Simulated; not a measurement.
Species: a nucleus of charge 110.75 with 111 electrons. Configuration: [Rn] 5f14 6d10 7s1. Method: scalar-relativistic Kohn-Sham, PBE, spin-polarised, spherical densities, point nucleus; open shells are filled with parallel spins first (spin-orbit coupling, left out, can overturn this in heavy ions); computed with a radial shooting solver on a logarithmic mesh with Libxc functionals.

Unscreened Slater integrals over Kohn-Sham orbitals (eV). They are taken over the spin-up orbitals.

integral     value
F0(6d,6d)   12.939
F2(6d,6d)   6.6529
F4(6d,6d)   4.3782
F0(6d,7s)   10.594
G2(6d,7s)   3.8960
F0(6d,6p)   15.395
F2(6d,6p)   7.2003
G1(6d,6p)   7.8780
G3(6d,6p)   4.9322
F0(6d,5f)   16.643
F2(6d,5f)   4.6195
F4(6d,5f)   2.2414
G1(6d,5f)   1.5312
G3(6d,5f)   1.3662
G5(6d,5f)   1.0994
F0(7s,7s)   9.4063
F0(7s,6p)   11.631
G1(7s,6p)   1.2507
F0(7s,5f)   12.146
G3(7s,5f)  0.45351
F0(6p,6p)   20.262
F2(6p,6p)   11.086
F0(6p,5f)   23.797
F2(6p,5f)   9.6099
G2(6p,5f)   4.6570
G4(6p,5f)   3.7054
F0(5f,5f)   33.387
F2(5f,5f)   17.014
F4(5f,5f)   11.344
F6(5f,5f)   8.4311

Timing: the calculation behind this needed 0.32 s of wall time on one thread (processor not recorded).
